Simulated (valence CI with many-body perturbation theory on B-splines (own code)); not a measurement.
## E1 transitions of Mc¹¹⁺

Level of theory: configuration interaction combined with many-body perturbation theory (CI+MBPT): four valence electrons over a frozen Dirac-Fock core [Rn] 5f14, radial functions for each j: 9 s, 9 p, 10 d, 8 f, 5 g, 3 h, 1 i, with the one-electron correlation potential Σ1, the two-electron term Σ2, the three-electron term Σ3, Breit, model QED; selected CI, second order for the rest, scaled by the run's own slope (own B-spline code, finite nucleus).

No measured levels were compared; by estimate terms of the open shell hold to 2 to 4 % of their energy, and close levels can change places. Core correlation moves these levels by up to 16000 cm⁻¹, and in measured spectra 5 to 20 % of such shifts remained as error; rates that hang on mixing are uncertain with them. The start configuration was taken from a lighter ion of the sequence.

Lines 1 to 50 of 65 in falling wavelength, among levels below 42.084 eV, chosen from the strongest by gf and those to the six lowest levels. Wavelengths and rates use the calculated energies, so an error of 2000 cm⁻¹ moves a line at 24370 Å by 49 % and its rate by three times that or more. Electric multipoles are in the length gauge, E1 and E2 with the static RPA response of the core. Weak lines are less certain than strong ones. Lines between different terms over intervals too small for the method are left out, as are lines whose strength nearly cancels. The highest levels of a list are the least certain.

Levels are named by their leading jj configuration (3d3/2^4 stands for four electrons in 3d with j = 3/2), which in mixed levels can hold well under half, so a name can repeat and another be missing. Letters in brackets count levels of one name in rising energy.

| λ vac (Å) | Upper | Lower | A (s⁻¹) | S (a.u.) with core polarisation | S without |
| --- | --- | --- | --- | --- | --- |
| 24370 | (6d3/2 6d5/2^2 7s) J=2 [c] | (6d3/2^3 7p1/2) J=2 | 1.36e+01 | 4.85e-04 | 7.02e-04 |
| 16420 | (6d3/2^3 7p1/2) J=1 | (6d3/2 6d5/2^2 7s) J=2 [c] | 8.99e+01 | 5.89e-04 | 8.51e-04 |
| 14620 | (6d3/2 6d5/2^2 7s) J=3 [d] | (6d3/2^3 7p1/2) J=2 | 9.03e+00 | 9.74e-05 | 1.48e-04 |
| 13460 | (6d3/2^3 7p1/2) J=2 | (6d3/2 6d5/2^2 7s) J=1 [b] | 1.16e+00 | 6.97e-06 | 9.87e-06 |
| 8390 | (6d3/2^3 7p1/2) J=1 | (6d3/2 6d5/2^2 7s) J=2 [b] | 6.15e+00 | 5.38e-06 | 6.75e-06 |
| 8022 | (6d3/2^3 7p1/2) J=2 | (6d3/2 6d5/2^2 7s) J=3 [b] | 1.07e+01 | 1.37e-05 | 1.90e-05 |
| 6918 | (6d3/2^3 7p1/2) J=1 | (6d3/2 6d5/2^2 7s) J=0 | 6.82e-04 | 3.34e-10 | 5.69e-10 |
| 5861 | (6d3/2^3 7p1/2) J=2 | (6d3/2 6d5/2^2 7s) J=2 [a] | 9.44e+00 | 4.69e-06 | 5.87e-06 |
| 5722 | (6d3/2^3 7p1/2) J=2 | (6d3/2 6d5/2^2 7s) J=1 [a] | 3.25e+01 | 1.50e-05 | 1.97e-05 |
| 5674 | (6d3/2^3 7p1/2) J=1 | (6d3/2 6d5/2^2 7s) J=1 [b] | 4.82e+02 | 1.30e-04 | 1.88e-04 |
| 4893 | (6d3/2^3 7p1/2) J=2 | (6d3/2 6d5/2^2 7s) J=3 [a] | 2.27e+01 | 6.57e-06 | 8.67e-06 |
| 3669 | (6d3/2^3 7p1/2) J=1 | (6d3/2 6d5/2^2 7s) J=2 [a] | 1.32e+03 | 9.62e-05 | 1.31e-04 |
| 3614 | (6d3/2^3 7p1/2) J=1 | (6d3/2 6d5/2^2 7s) J=1 [a] | 2.90e+02 | 2.02e-05 | 2.96e-05 |
| 2598 | (6d3/2^3 7p1/2) J=2 | (6d3/2^2 6d5/2 7s) J=2 [c] | 4.48e+04 | 1.94e-03 | 2.77e-03 |
| 2054 | (6d3/2^3 7p1/2) J=1 | (6d3/2^2 6d5/2 7s) J=2 [c] | 1.91e+04 | 2.45e-04 | 3.75e-04 |
| 1972 | (6d3/2^3 7p1/2) J=2 | (6d3/2^2 6d5/2 7s) J=3 [c] | 2.18e+03 | 4.12e-05 | 6.08e-05 |
| 1584 | (6d3/2^3 7p1/2) J=2 | (6d3/2^2 6d5/2 7s) J=1 [b] | 2.32e+06 | 2.28e-02 | 3.18e-02 |
| 1545 | (6d3/2^3 7p1/2) J=2 | (6d3/2^2 6d5/2 7s) J=3 [b] | 2.02e+05 | 1.83e-03 | 2.65e-03 |
| 1435 | (6d3/2^3 7p1/2) J=2 | (6d3/2^2 6d5/2 7s) J=2 [b] | 4.46e+06 | 3.25e-02 | 4.51e-02 |
| 1425 | (6d3/2^3 7p1/2) J=1 | (6d3/2^2 6d5/2 7s) J=0 | 7.32e+05 | 3.14e-03 | 4.57e-03 |
| 1364 | (6d3/2^3 7p1/2) J=1 | (6d3/2^2 6d5/2 7s) J=1 [b] | 1.75e+04 | 6.59e-05 | 7.06e-05 |
| 1288 | (6d3/2^3 7p1/2) J=2 | (6d3/2^2 6d5/2 7s) J=1 [a] | 7.63e+05 | 4.02e-03 | 5.64e-03 |
| 1252 | (6d3/2^3 7p1/2) J=1 | (6d3/2^2 6d5/2 7s) J=2 [b] | 1.44e+07 | 4.19e-02 | 5.83e-02 |
| 1246 | (6d3/2^3 7p1/2) J=1 | (6d5/2^4) J=0 | 2.10e+02 | 6.01e-07 | 1.07e-06 |
| 1205 | (6d3/2^3 7p1/2) J=2 | (6d3/2^2 6d5/2 7s) J=2 [a] | 3.74e+06 | 1.62e-02 | 2.25e-02 |
| 1170 | (6d3/2^3 7p1/2) J=2 | (6d3/2^2 6d5/2 7s) J=3 [a] | 8.35e+04 | 3.30e-04 | 4.88e-04 |
| 1138 | (6d3/2^3 7p1/2) J=1 | (6d3/2^2 6d5/2 7s) J=1 [a] | 8.06e+03 | 1.76e-05 | 2.84e-05 |
| 1073 | (6d3/2^3 7p1/2) J=1 | (6d3/2^2 6d5/2 7s) J=2 [a] | 7.55e+06 | 1.38e-02 | 1.93e-02 |
| 1025 | (6d3/2^3 7p1/2) J=2 | (6d5/2^4) J=2 | 2.64e+04 | 7.01e-05 | 9.82e-05 |
| 927.7 | (6d3/2^3 7p1/2) J=1 | (6d5/2^4) J=2 | 9.31e+04 | 1.10e-04 | 1.55e-04 |
| 803.8 | (6d3/2^3 7p1/2) J=2 | (6d3/2^3 7s) J=2 | 9.13e+08 | 1.17e+00 | 1.66e+00 |
| 763.6 | (6d3/2^3 7p1/2) J=2 | (6d3/2^3 7s) J=1 | 1.29e+09 | 1.42e+00 | 2.01e+00 |
| 742.9 | (6d3/2^3 7p1/2) J=1 | (6d3/2^3 7s) J=2 | 2.11e+09 | 1.28e+00 | 1.81e+00 |
| 742.0 | (6d3/2^3 7p1/2) J=2 | (6d3/2 6d5/2^3) J=2 [b] | 5.42e+06 | 5.46e-03 | 7.79e-03 |
| 711.1 | (6d3/2^3 7p1/2) J=2 | (6d3/2 6d5/2^3) J=1 [b] | 4.80e+06 | 4.26e-03 | 6.02e-03 |
| 708.4 | (6d3/2^3 7p1/2) J=1 | (6d3/2^3 7s) J=1 | 4.14e+08 | 2.18e-01 | 3.07e-01 |
| 689.8 | (6d3/2^3 7p1/2) J=1 | (6d3/2 6d5/2^3) J=2 [b] | 1.39e+07 | 6.77e-03 | 9.55e-03 |
| 663.0 | (6d3/2^3 7p1/2) J=1 | (6d3/2 6d5/2^3) J=1 [b] | 1.70e+06 | 7.33e-04 | 1.05e-03 |
| 652.7 | (6d3/2^3 7p1/2) J=1 | (6d3/2 6d5/2^3) J=0 | 1.72e+05 | 7.07e-05 | 8.92e-05 |
| 649.2 | (6d3/2^3 7p1/2) J=2 | (6d3/2 6d5/2^3) J=3 [b] | 4.84e+02 | 3.27e-07 | 6.32e-07 |
| 636.4 | (6d3/2^3 7p1/2) J=2 | (6d3/2 6d5/2^3) J=2 [a] | 5.72e+05 | 3.64e-04 | 5.02e-04 |
| 602.9 | (6d3/2^3 7p1/2) J=2 | (6d3/2 6d5/2^3) J=1 [a] | 5.85e+06 | 3.17e-03 | 4.51e-03 |
| 597.6 | (6d3/2^3 7p1/2) J=1 | (6d3/2 6d5/2^3) J=2 [a] | 2.16e+05 | 6.81e-05 | 1.09e-04 |
| 585.2 | (6d3/2^3 7p1/2) J=2 | (6d3/2 6d5/2^3) J=3 [a] | 7.18e+02 | 3.55e-07 | 6.69e-07 |
| 568.0 | (6d3/2^3 7p1/2) J=1 | (6d3/2 6d5/2^3) J=1 [a] | 1.91e+06 | 5.19e-04 | 7.28e-04 |
| 561.1 | (6d3/2^3 7p1/2) J=1 | (6d3/2^2 6d5/2^2) J=0 [b] | 2.08e+05 | 5.45e-05 | 5.70e-05 |
| 552.0 | (6d3/2^3 7p1/2) J=2 | (6d3/2^2 6d5/2^2) J=2 [d] | 1.05e+07 | 4.34e-03 | 6.33e-03 |
| 522.6 | (6d3/2^3 7p1/2) J=1 | (6d3/2^2 6d5/2^2) J=2 [d] | 4.25e+07 | 8.98e-03 | 1.25e-02 |
| 506.1 | (6d3/2^3 7p1/2) J=2 | (6d3/2^2 6d5/2^2) J=2 [c] | 3.85e+07 | 1.23e-02 | 1.70e-02 |
| 481.2 | (6d3/2^3 7p1/2) J=1 | (6d3/2^2 6d5/2^2) J=2 [c] | 1.23e+07 | 2.03e-03 | 3.18e-03 |

Time and hardware: the run behind this took 5.6 min (wall time) on one thread of Intel Xeon at 2.3 GHz. The host was shared with other jobs, which can slow a run.
